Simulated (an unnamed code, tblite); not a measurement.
Species of one formula, C₁₂H₁₄CrN₂O₄S₂⁻ (quartet), each relaxed with PBE-D4/def2-SVP in the unnamed code.

The xTB rows come from tblite. HSE06 is defined as in plane-wave codes, on full-range PBE exchange. Correlated methods freeze 33 core orbitals; core or outer-core shells of Cr are correlated, in sets that lack core-valence functions. Single mean-field runs in def2-TZVP are fitted with def2-universal-jkfit.

Other spin states weren't relaxed.

A:

Cartesian coordinates in Å:
```
C -2.056 -0.177 -3.074
C -1.959 -3.009 0.886
C 0.192 2.278 -0.999
C 1.189 3.195 -1.680
C -1.018 2.812 -0.500
C -1.991 2.047 0.186
C -3.234 2.727 0.723
C 1.708 -2.269 -0.340
C 2.520 -3.290 -1.111
C 1.988 -2.042 1.028
C 1.316 -1.082 1.819
C 1.724 -0.887 3.266
Cr -0.586 -0.462 -0.320
N -1.505 -0.407 -2.037
N -1.549 -2.008 0.374
O 0.545 1.054 -0.931
O -1.928 0.793 0.408
O 0.805 -1.679 -1.020
O 0.362 -0.334 1.423
S -2.798 0.128 -4.484
S -2.523 -4.360 1.584
H 0.906 4.263 -1.619
H 2.192 3.049 -1.229
H 1.272 2.903 -2.748
H -1.201 3.888 -0.626
H -3.214 3.826 0.599
H -3.357 2.473 1.796
H -4.121 2.317 0.196
H 3.355 -3.712 -0.520
H 1.848 -4.112 -1.431
H 2.915 -2.822 -2.036
H 2.794 -2.625 1.495
H 2.630 -1.460 3.540
H 0.884 -1.204 3.920
H 1.891 0.192 3.460
```

B:

```xyz
35

C     2.613    1.715    0.492
C    -2.614   -1.700   -0.495
C     1.133   -2.191    1.563
C     1.307   -2.839    2.922
C     1.726   -2.785    0.425
C     1.626   -2.258   -0.883
C     2.300   -2.979   -2.034
C    -1.128    2.190   -1.561
C    -1.298    2.841   -2.920
C    -1.727    2.781   -0.424
C    -1.627    2.254    0.884
C    -2.311    2.968    2.033
Cr    0.004    0.001    0.001
N     1.632    1.057    0.304
N    -1.626   -1.054   -0.303
O     0.440   -1.121    1.565
O     1.002   -1.196   -1.210
O    -0.432    1.123   -1.563
O    -0.996    1.196    1.212
S     3.947    2.605    0.746
S    -3.956   -2.576   -0.755
H     1.899   -3.772    2.881
H     1.802   -2.119    3.606
H     0.307   -3.054    3.352
H     2.299   -3.711    0.566
H     2.841   -3.888   -1.714
H     3.007   -2.285   -2.534
H     1.534   -3.253   -2.788
H    -1.909    3.762   -2.882
H    -0.297    3.080   -3.335
H    -1.768    2.115   -3.614
H    -2.303    3.705   -0.566
H    -2.832    3.891    1.716
H    -1.556    3.218    2.806
H    -3.039    2.279    2.507
```

Question: Estimate which lies lowest at each level, and how far above it the others are (eV).

Answer: 
```
              level     A     B
           GFN1-xTB  0.00  0.03
           GFN2-xTB  0.00  0.11
        HF/def2-SVP  0.14  0.00
    PBE-D4/def2-SVP  0.08  0.00
   PBE-D4/def2-TZVP  0.08  0.00
r2SCAN-D4/def2-TZVP  0.08  0.00
   PBE0-D4/def2-SVP  0.09  0.00
  PBE0-D4/def2-TZVP  0.09  0.00
 HSE06-D4/def2-TZVP  0.09  0.00
       MP2/def2-SVP  0.10  0.00
```
Point groups (tolerance 0.1 Å): A not assigned, B not assigned. A and B have the same bonds, so they are conformers or stereoisomers.

Time and hardware: 18 timed runs behind this (inputs of 35 atoms), on 1 to 4 threads of AMD EPYC 7R13, plus one NVIDIA H100 GPU for 14 of the runs. Among them: PBE-D4/def2-SVP single point in the unnamed code (2 runs), 5.5 s each on one NVIDIA H100 GPU, with 4 threads; PBE0-D4/def2-SVP single point in the unnamed code (2 runs), 7 to 8.5 s each on one NVIDIA H100 GPU, with 4 threads; PBE-D4/def2-TZVP single point in the unnamed code (2 runs), 9.5 to 10 s each on one NVIDIA H100 GPU, with 4 threads; r2SCAN-D4/def2-TZVP single point in the unnamed code (2 runs), 9.6 to 12 s each on one NVIDIA H100 GPU, with 4 threads; MP2/def2-SVP single point in the unnamed code (2 runs), 8.6 to 13 s each on one NVIDIA H100 GPU, with 4 threads. Each time covers all that its run computed. The hosts and some GPUs were shared with other jobs. The unnamed code was a development build.
